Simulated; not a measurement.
Results of a calculation; reference values are marked as such.
All-electron atom: Rb+ in [Ar] 3d10 4s1.75 4p6 4d0.25 (fractional occupations, a model configuration). Level of theory: scalar-relativistic Kohn-Sham, PBE, spin-polarised, spherical densities, finite nucleus; open shells are filled with parallel spins first (spin-orbit coupling, left out, can overturn this in heavy ions); Fermi nuclear charge, rms radius 4.2036 fm (a radial shooting solver on a logarithmic mesh with Libxc functionals).

Local quantities along the radius. ELF = 1/(1 + alpha^2) is the electron localisation function; alpha = (tau - tau_W)/tau_unif compares the Pauli kinetic energy density with that of the uniform gas (summed over spins); 4 pi r^2 rho is in e/bohr; r v_xc is r times the local exchange-correlation potential of spin up (hartree bohr). tau is taken from the large components.

r (bohr)	ELF	alpha	4 pi r^2 rho	r v_xc
0.001582	1.000	0.02004	1.235	-0.09433
0.002144	1.000	0.02033	2.127	-0.1095
0.002882	1.000	0.02124	3.561	-0.1300
0.003906	0.999	0.02307	5.928	-0.1579
0.005294	0.999	0.02622	9.604	-0.1937
0.007117	0.999	0.03141	14.84	-0.2369
0.009646	0.998	0.04067	22.11	-0.2899
0.01307	0.997	0.05799	30.87	-0.3499
0.01772	0.991	0.09367	39.52	-0.4124
0.02382	0.971	0.1734	45.18	-0.4680
0.03228	0.872	0.3831	45.60	-0.5099
0.04375	0.553	0.8999	41.23	-0.5321
0.05882	0.307	1.504	38.29	-0.5464
0.07972	0.422	1.170	43.52	-0.6420
0.108	0.713	0.6349	53.57	-0.8023
0.1464	0.771	0.5455	53.35	-0.8852
0.1969	0.480	1.040	39.73	-0.8546
0.2668	0.269	1.651	31.60	-0.8319
0.3616	0.616	0.7891	37.77	-1.071
0.4862	0.779	0.5319	36.52	-1.186
0.6589	0.608	0.8026	20.79	-1.064
0.893	0.204	1.975	8.931	-0.8495
1.21	0.484	1.032	6.660	-0.9402
1.627	0.824	0.4622	5.372	-1.009
2.205	0.725	0.6165	2.508	-0.8546
2.989	0.234	1.808	0.6347	-0.6076
4.018	0.014	8.503	0.1134	-0.4713
5.445	0.004	15.65	0.02638	-0.3535
7.38	0.001	25.83	0.007078	-0.3007
10	0.000	79.35	0.0009497	-0.1973

On this mesh the ELF has minima near r = 0.059, 0.27, 0.89 bohr, which separate the shells, and maxima near 0.13 (0.78), 0.49 (0.78), 1.6 (0.82).

Self-consistent cycle (total energy in hartree, residual of the potential): 1: -2977.895422, 5e+00; 2: -2979.995657, 2e+00; 3: -2980.687761, 5e-01; 4: -2980.700779, 2e-01; 5: -2980.703817, 5e-02; 6: -2980.704079, 1e-02; 7: -2980.704077, 2e-03; 8: -2980.704075, 1e-04; 9: -2980.704075, 2e-05; 10: -2980.704075, 1e-05; 11: -2980.704075, 3e-06; 12: -2980.704075, 1e-07; 13: -2980.704075, 2e-08; 14: -2980.704075, 1e-08; 15: -2980.704075, 8e-09; 16: -2980.704075, 4e-09.

Timing: the run behind this took 0.22 s of wall time on one thread of Intel Xeon Platinum 8375C. The host was shared with other jobs.
